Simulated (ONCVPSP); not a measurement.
cerium: ONCV pseudisation with PBE, scalar-relativistic reference atom.

Ce, optimised norm-conserving Vanderbilt (ONCV), made with ONCVPSP 4.0.1 (PBE, scalar-relativistic). Core [Xe], reference 4f2 6s2. Waves: 6s: rc 3.90 bohr, ncon 3, nbas 6, qcut 2 1/bohr, 2 projectors, debl 2.9 Ha; p scattering state at 0.26 Ha: rc 3.85 bohr, ncon 4, nbas 8, qcut 2.5 1/bohr, 3 projectors, debl 2.1 Ha; d scattering state at 0.44 Ha: rc 3.45 bohr, ncon 3, nbas 6, qcut 3.1 1/bohr, 2 projectors, debl 1.8 Ha; 4f: rc 1.60 bohr, ncon 4, nbas 8, qcut 10.5 1/bohr, 2 projectors, debl 2.2 Ha. Local part: polynomial inside 1.40 bohr (lpopt 5, dvloc0 1 Ha). Core correction: none.

All-electron outer shells of the reference configuration (PBE, scalar-relativistic, ld1.x):

```tsv
shell	level (eV)	outermost node (bohr)	outermost maximum (bohr)
6s	-3.42	1.86	3.91
4f	-0.63	–	0.72
```

Q: Does the generator finish with these settings?

A: No. ONCVPSP 4.0.1 stopped with "ERROR pspot: first pseudo wave function has node, program will stop": the optimised pseudo-wave of the first projector has a node, so the radial equation cannot be inverted for a potential. It happened in the s channel.

The ONCVPSP run behind this lasted 0.96 s of wall time on one thread (processor not recorded).
